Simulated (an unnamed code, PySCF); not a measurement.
The PySCF input:
```python
from pyscf import gto, scf, dft

mol = gto.Mole()
mol.atom = '''
    I    -1.995948   -1.358900    0.001896
    Si    0.000000    0.000000   -0.000000
    I     2.173791   -1.047706   -0.085821
    I    -0.177843    2.406605    0.083926
'''
mol.basis = 'sto-3g'
mol.charge = 1
mol.spin = 0
mol.verbose = 4
mol.build()

mf = dft.RKS(mol)
mf.xc = 'pbe'
mf.grids.atom_grid = (99, 590)
mf.grids.prune = None
mf.kernel()
```

**Question.** Convert this to an input for the unnamed code.

**Answer.** One answer among several that fit: 
Unnamed-code input:
```yaml
crystal:
  periodic: [false, false, false]
  atoms:
    - {symbol: I, position_ang: [-1.99594826, -1.35889980, 0.00189587]}
    - {symbol: Si, position_ang: [0.00000000, 0.00000000, -0.00000000]}
    - {symbol: I, position_ang: [2.17379142, -1.04770570, -0.08582139]}
    - {symbol: I, position_ang: [-0.17784317, 2.40660550, 0.08392551]}
basis:
  gaussian:
    orbitals: STO-3G
hamiltonian:
  xc: pbe
total_charge: 1
accuracy: high
```

Both were run: PySCF gave -20842.491189 Eh and the unnamed code -20842.491186 Eh, 0.003 mEh apart.
